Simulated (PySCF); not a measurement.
Removing the step error of a finite difference

System: boron monoxide dimer (B$_{2}$O$_{2}$), singlet, at a GFN2-xTB geometry. Level: PBE/6-31+G*, polarisability (PySCF). Sums are taken with unrounded values, so a last digit can differ.

Second differences of the energy in a field along z gave a polarisability along z of 46.633 bohr³ at step 0.005 and 46.851 bohr³ at step 0.02 (atomic units).

Extrapolate to zero step.

The leading error of a symmetric difference goes as h², so A(h) = A0 + c h². Then c = (46.851 - (46.633))/(0.02² - 0.005²) = 582 (atomic units) and A0 = 46.633 - c × 0.005² = 46.618 bohr³. The analytic value from the same program and level is 46.619 bohr³: the smaller step missed it by 0.014, the extrapolation by 0.000.
